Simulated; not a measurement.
Consider the ligand exchange at a B–S bond: `CSBO` + `CC(=N)S` → `CC(=N)SBO` + CH₃SH.

Isolated molecules relaxed with PBE0-D4/def2-TZVP; ΔE leaves out vibrations. CCSD(T)/CBS adds triple-zeta CCSD(T) − MP2 to the extrapolated MP2 energy (def2 sets, frozen cores). This one scheme is used for every species. Functionals use def2-TZVPP. Each species was taken in one conformer, which may not be the lowest.

Q: Is it downhill or uphill in electronic energy at CCSD(T)/CBS, and by how much? (Best estimate.)

A: Computed: Uphill: ΔE = +6.6 kJ/mol.

Q: What do these levels give: ωB97X-V, PBE, MP2/def2-TZVPP, SCS-MP2/def2-TZVPP, CCSD/def2-TZVPP, CCSD/CBS(def2)? (An estimate is asked.)

A: The calculation gave: ωB97X-V 7.4, PBE 9.0, MP2/def2-TZVPP 7.2, SCS-MP2/def2-TZVPP 7.1, CCSD/def2-TZVPP 7.2, CCSD/CBS(def2) 7.2 kJ/mol.

Largest T1 diagnostic among the species: 0.014.

Wall-clock times of runs on species here: PBE0-D4/def2-TZVP vibrational analysis (3 runs), 7.5 s to 1.7 min each. They ran on 2 to 4 threads of various AMD EPYC, Arm Neoverse and Intel Xeon processors. Shared hosts; development build.
